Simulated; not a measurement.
trans-Cr(phosphinine)2(CO)4 (C14H10CrO4P2), 31 atoms. Hardware: 2 threads of AMD EPYC 7R13 on a shared host and a share (18 GiB) of an NVIDIA H100 80GB HBM3.

Correlated methods freeze 33 core orbitals; core or outer-core shells of Cr are correlated, in sets that lack core-valence functions. Single mean-field runs in def2-TZVP are fitted with def2-universal-jkfit.

(1) How many basis functions does each of these runs have, and roughly what does it cost? r2SCAN-D4/def2-TZVP, charge 0 singlet, energy, from earlier orbitals; PBE0-D4/def2-TZVP, charge 0 singlet, energy, from earlier orbitals; PBE-D4/def2-SVP, charge 0 singlet, relaxation, 7 steps; PBE-D4/def2-SVP, charge 0 singlet, energy, from earlier orbitals; RPA@PBE/def2-SVP, charge 0 singlet, energy, from earlier orbitals; MP2/def2-SVP, charge 0 singlet, energy, from earlier orbitals; PBE-D4/def2-TZVP, charge 0 singlet, energy and forces, from earlier orbitals; PBE0-D4/def2-SVP, charge 0 singlet, energy, from earlier orbitals; r2SCAN0-D4/def2-TZVP, charge 0 singlet, energy, from earlier orbitals; HF/STO-3G, charge 0 singlet, energy.

## Answers

(1) Other jobs shared the machine, so times can vary by a factor of up to 3.

```csv
run,functions,fitting or Cholesky vectors,wall time,peak host memory (GiB)
"HF/STO-3G, charge 0 singlet, energy",136,1896,2.4 s,0.82
"PBE-D4/def2-SVP, charge 0 singlet, energy, from earlier orbitals",369,4175,3.5 s,1.1
"PBE0-D4/def2-SVP, charge 0 singlet, energy, from earlier orbitals",369,3743,4.2 s,1
"PBE-D4/def2-TZVP, charge 0 singlet, energy and forces, from earlier orbitals",737,2058,4.5 s,1.1
"r2SCAN-D4/def2-TZVP, charge 0 singlet, energy, from earlier orbitals",737,2058,4.5 s,1.1
"PBE0-D4/def2-TZVP, charge 0 singlet, energy, from earlier orbitals",737,2058,4.6 s,1.1
"r2SCAN0-D4/def2-TZVP, charge 0 singlet, energy, from earlier orbitals",737,2058,5 s,1.1
"RPA@PBE/def2-SVP, charge 0 singlet, energy, from earlier orbitals",369,3743,5.5 s,1.9
"MP2/def2-SVP, charge 0 singlet, energy, from earlier orbitals",369,3743,6.5 s,0.99
"PBE-D4/def2-SVP, charge 0 singlet, relaxation, 7 steps",369,4175,23 s,1.1
```
